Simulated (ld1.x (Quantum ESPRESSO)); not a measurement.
## Pb: RRKJ pseudisation with LDA (PZ), scalar-relativistic reference atom.

lead, norm-conserving RRKJ (Kleinman–Bylander form), made with ld1.x (Quantum ESPRESSO) 7.5 (LDA (PZ), scalar-relativistic). Core [Xe] 4f14, reference 5d10 6s2 6p2. Waves: 6s (bound): rc 1.60 bohr; 5d (bound): rc 1.70 bohr; 6p (bound): rc 2.00 bohr. Local part: the p channel. Core correction: a·sin(br)/r model core, default radius (core density twice the valence density).

(1) Is a potential produced?

Answers

(1) No. ld1.x (Quantum ESPRESSO) 7.5 stopped with "compute_chi: n is too large": the Bessel-function wave could not be built (negative determinant in compute_phi), and the routine for χ then failed on it.

Cost: the run behind this lasted 0.11 s of wall time on one thread (processor not recorded).
